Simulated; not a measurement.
Reactions of Cl₂F₂H₂Si₂ (`F[SiH](F)[SiH](Cl)Cl`).

Computed with an electronic-structure code on PBE0-D4/def2-TZVP structures; ΔE is electronic, products minus reactants. CCSD(T)/CBS is the MP2 limit (def2-TZVPP, def2-QZVPP) plus CCSD(T) − MP2 in def2-TZVPP, frozen cores. This one scheme is used for every species. DFT in def2-TZVPP. Open shells (•) are unrestricted, without spin–orbit coupling. For Ge outer-core shells are correlated without core-valence functions, which leaves a few kJ/mol of doubt a bond. Scalar relativity is left out up to krypton. Each species was taken in one conformer, which may not be the lowest.

```
                                                                                     reaction  CCSD(T)/CBS(def2) (kJ/mol)
      `F[SiH](F)[SiH](Cl)Cl` + `F[BH][GeH2][F]` → `F[Si](F)(F)[SiH](Cl)Cl` + `[BH2][GeH2][F]`                         -24
                                   `F[SiH](F)[SiH](Cl)Cl` + H–F → `F[SiH](Cl)Cl` + `F[SiH2]F`                        -162
                 `F[SiH](F)[SiH](Cl)Cl` + `C=C[SiH2]S` → `C=C[SiH2]S[SiH](Cl)Cl` + `F[SiH2]F`                           ?
           `F[SiH](F)[SiH](Cl)Cl` + `FC1=C[SiH2]1` → `F[SiH2][SiH](Cl)Cl` + `FC1=C(F)[SiH2]1`                           ?
                                     `F[SiH](F)[SiH](Cl)Cl` + H₂ → `F[SiH2][SiH](Cl)Cl` + H–F                         123
                                 `F[SiH](F)[SiH](Cl)Cl` + H–F → `F[SiH](F)F` + dichlorosilane                        -178
                                           `F[SiH](F)[SiH](Cl)Cl` → `Cl[SiH]Cl`• + `F[SiH]F`•                         338
`F[SiH](F)[SiH](Cl)Cl` + `[SiH3]C[CH2][GeH3]` → `F[SiH](F)[CH2][GeH3]` + `[SiH3]C[SiH](Cl)Cl`                        -115
                              `F[SiH](F)[SiH](Cl)Cl` + `NCN` → `NC[SiH](Cl)Cl` + `N[SiH](F)F`                        -156
                                   `F[SiH](F)[SiH](Cl)Cl` + H₂S → `S[SiH](Cl)Cl` + `F[SiH2]F`                           ?
```

Task: Fill in the missing values. (Estimate.)

Result: Computed: `F[SiH](F)[SiH](Cl)Cl` + `C=C[SiH2]S` → `C=C[SiH2]S[SiH](Cl)Cl` + `F[SiH2]F`: -93.2 kJ/mol; `F[SiH](F)[SiH](Cl)Cl` + `FC1=C[SiH2]1` → `F[SiH2][SiH](Cl)Cl` + `FC1=C(F)[SiH2]1`: +249.1 kJ/mol; `F[SiH](F)[SiH](Cl)Cl` + H₂S → `S[SiH](Cl)Cl` + `F[SiH2]F`: -80.1 kJ/mol.

Largest T1 diagnostic: 0.014, for `F[SiH]F`•.

Wall times of runs on species here (2 to 14 atoms): PBE0-D4/def2-TZVPP single point (25 runs), 0.05 to 6.5 s each on 2 to 4 threads, plus one NVIDIA H100 GPU for 3 of the runs; MP2/def2-QZVPP single point (19 runs), 3.9 to 33 s each on 2 to 4 threads, plus one NVIDIA H100 GPU for 4 of the runs; PBE0-D4/def2-TZVP relaxation (25 runs), 0.15 to 46 s each on 2 to 4 threads, plus one NVIDIA H100 GPU for 4 of the runs; PBE0-D4/def2-TZVP vibrational analysis (21 runs), 0.15 s to 4 min each on 2 to 4 threads, plus one NVIDIA H100 GPU for one of the runs. They ran on various AMD EPYC, Arm Neoverse and Intel Xeon processors (where recorded). Some hosts and some GPUs were shared, so the times are rough. The program was a development build.
